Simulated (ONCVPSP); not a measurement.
PBE ONCV dataset for gadolinium (Gd), fully relativistic all-electron reference.

Gd, optimised norm-conserving Vanderbilt (ONCV), made with ONCVPSP 4.0.1 (PBE, fully relativistic). Core [Kr] 4d10, reference 4f7 5s2 5p6 5d1 6s1 (charge +1). Waves: 5s+6s: rc 2.10 bohr, ncon 4, nbas 9, qcut 7 1/bohr, 2 projectors; 5p: rc 0.55 bohr, ncon 4, nbas 8, qcut 17.9 1/bohr, 1 projector; 5d: rc 2.60 bohr, ncon 4, nbas 9, qcut 7.1 1/bohr, 2 projectors, debl 1 Ha; 4f: rc 1.50 bohr, ncon 3, nbas 8, qcut 12.9 1/bohr, 2 projectors, debl 0.9 Ha. Local part: polynomial inside 0.55 bohr (lpopt 5, dvloc0 0 Ha). Core correction: Teter function, fcfact 4.75, rcfact 1.55.

Open shells are filled in proportion to 2j + 1.

(1) Does the generator finish with these settings?

Answers

(1) No. ONCVPSP 4.0.1 stopped with "oncvpsp_r: lschvkbb convergence ERROR, n= 2 l= 1": the bound-state solver with the separable projectors failed. The 5p radius of 0.55 bohr lies inside the outermost node of the all-electron wave at 0.70 bohr.

The ONCVPSP run behind this lasted 3.6 s of wall time on one thread (processor not recorded).
